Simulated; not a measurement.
Reactions of `ClC[SiH2]Br`.

Gas-phase electronic energies from the program, PBE0-D4/def2-TZVP geometries. CBS: MP2 limit from def2 TZ/QZ plus the TZ coupled-cluster correction, frozen cores. This one scheme is used for every species. Functionals use def2-TZVPP. For Br outer-core shells are correlated without core-valence functions, which leaves a few kJ/mol of doubt a bond. Scalar relativity is left out up to krypton. One conformer a species, not always the lowest. Close contacts that the SMILES don't draw, and that count in the energies: Cl···B 2.22 Å in `B[SiH2]CCl`.

```csv
reaction,MP2/CBS(def2) (eV),CCSD/CBS(def2) (eV),r2SCAN-D4 (eV),PBE-D4 (eV)
`ClC[SiH2]Br` + `[OH][AlH2]` → `[AlH2][O][SiH2]Br` + `CCl`,-1.35,-1.40,-1.36,-1.21
`ClC[SiH2]Br` + `C1=CN1` → `ClCC1=CN1` + `[SiH3]Br`,0.12,0.13,0.06,0.04
`ClC[SiH2]Br` + `O[SiH2]O` → `O[SiH](O)CCl` + `[SiH3]Br`,-0.04,-0.08,-0.10,-0.07
`ClC[SiH2]Br` + BH₃ → `B[SiH2]CCl` + HBr,1.26,1.24,1.03,0.85
```

Problem. Give the CCSD(T)/CBS values in the same order. (Best estimate.)

Solution. The program gave: -1.36, 0.13, -0.07, 1.16 eV.

Largest T1 diagnostic: 0.012, for `[OH][AlH2]`.

Wall times of runs on species here (2 to 10 atoms): PBE0-D4/def2-TZVPP single point (12 runs), 0.45 to 8.5 s each; PBE0-D4/def2-TZVP vibrational analysis (9 runs), 3.5 s to 4 min each. They ran on 2 to 4 threads of various AMD EPYC, Arm Neoverse and Intel Xeon processors (where recorded). Some hosts were shared with other jobs. The program was a development build.
